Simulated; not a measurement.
Reactions of `O=C[SiH](F)[SiH3]`.

Gas-phase electronic energies from the program, PBE0-D4/def2-TZVP geometries. CCSD(T)/CBS is the MP2 limit (def2-TZVPP, def2-QZVPP) plus CCSD(T) − MP2 in def2-TZVPP, frozen cores. This one scheme is used for every species, atoms too. No spin–orbit coupling; open shells (•) take unrestricted orbitals. Spin–orbit coupling would lower the free atoms: a little for C, F, O, Si. Elements past krypton have def2 core potentials. Bonds to Y are less sure, by a few kJ/mol each and by 10 to 20 or more in all where they break to atoms, as the def2 sets lack core-valence functions. One conformer a species, not always the lowest.

**Question.** Order these by ΔE at CCSD(T)/CBS, lowest first. (Best estimate.)
A. `O=C[SiH](F)[SiH3]` → `F[C@H]1O[Si@H]1[SiH3]`
B. `O=C[SiH](F)[SiH3]` → C• + F• + 5 H• + O• + 2 Si•
C. `O=C[SiH](F)[SiH3]` + `CB(C)O` → `CB(C)OC=O` + `F[SiH2][SiH3]`
D. `O=C[SiH](F)[SiH3]` + `C[N](C)[Y]([OH])[OH]` → `C[N](C)[Y]([OH])[O][SiH3]` + `O=C[SiH2]F`
E. `O=C[SiH](F)[SiH3]` + `CBS` → `CBS[SiH3]` + `O=C[SiH2]F`
F. `O=C[SiH](F)[SiH3]` + `NBO` → `NBO[SiH3]` + `O=C[SiH2]F`

**Answer.** D (-28.0 kcal/mol), F (-21.9 kcal/mol), E (-12.8 kcal/mol), C (-4.5 kcal/mol), A (+37.5 kcal/mol), B (+847.9 kcal/mol).

Largest T1 diagnostic: 0.016, for `F[C@H]1O[Si@H]1[SiH3]`.

Wall times of runs on species here: PBE0-D4/def2-TZVP vibrational analysis (9 runs), 40 s to 3.7 min each. They ran on 2 to 4 threads of various AMD EPYC and Arm Neoverse processors (where recorded), plus one NVIDIA H100 GPU for one of the runs. Some shared hosts and GPUs; development build.
